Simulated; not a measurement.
Cartesian coordinates (Å):
```xyz
7

B      0.9965     0.4357    -0.0730
Si    -0.7154    -0.5978     0.1389
O     -0.3373     0.9848    -0.3166
H      1.6977     0.1914    -1.0374
H      1.5835     0.7876     0.9336
H     -1.6789    -0.5626     1.2972
H     -1.5461    -1.2392    -0.9427
```
Charge 0, spin multiplicity 2.

Level of theory: frozen-core CCSD(T)/def2-TZVPD // CAM-B3LYP-D3(BJ)/def2-TZVPD. The geometry is that of the parent before the electron was removed.

```yaml
HF energy: -390.82392 Ha
MP2 correlation energy: -0.44935 Ha
```

**Question.** Estimate the CCSD correlation energy, the (T) correction, the total energy and the T1 diagnostic.

**Answer.** 
```
Item                             Value
-----------------------  -------------
CCSD correlation energy    -0.48123 Ha
(T) correction             -0.01905 Ha
CCSD(T) total energy     -391.32420 Ha
T1 diagnostic                    0.017
```
